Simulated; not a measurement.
Species: Fr+. Configuration: [Rn]. Calculated with a radial shooting solver on a logarithmic mesh with Libxc functionals: Dirac Kohn-Sham, LDA (Slater exchange, Perdew-Wang correlation), spin-unpolarised, spherical densities, point nucleus.

Normalised radial functions P(r) = r R(r) (large component), r in bohr:

r,5p1/2,5p3/2
0.003014,0.0550,0.0171
0.004084,0.0767,0.0290
0.005491,0.1064,0.0477
0.007442,0.1484,0.0777
0.01001,0.2020,0.1210
0.01356,0.2683,0.1824
0.01838,0.3356,0.2574
0.02471,0.3780,0.3279
0.03349,0.3545,0.3608
0.04502,0.2166,0.2993
0.06102,-0.0614,0.0913
0.0827,-0.3892,-0.2332
0.1112,-0.5298,-0.4821
0.1507,-0.2449,-0.3845
0.2042,0.3896,0.1524
0.2746,0.7669,0.6737
0.3721,0.3271,0.5346
0.5003,-0.6621,-0.3172
0.678,-1.3218,-1.1441
0.9189,-1.1317,-1.2082
1.235,-0.5603,-0.7151
1.674,-0.1552,-0.2434
2.269,-0.0224,-0.0454
3.051,-0.0016,-0.0044
4.135,0.0000,-0.0002
5.559,0.0000,0.0000
7.534,0.0000,0.0000

5p1/2: eigenvalue -175.21 eV, 3 radial nodes at r = 0.0576, 0.171, 0.413 bohr, <r> = 0.789 bohr, 90 % of the charge inside 1.13 bohr. 5p3/2: eigenvalue -139.13 eV, 3 radial nodes at r = 0.0669, 0.190, 0.455 bohr, <r> = 0.872 bohr, 90 % of the charge inside 1.25 bohr.

Timing: the calculation behind this took 0.2 s on one thread (processor not recorded).
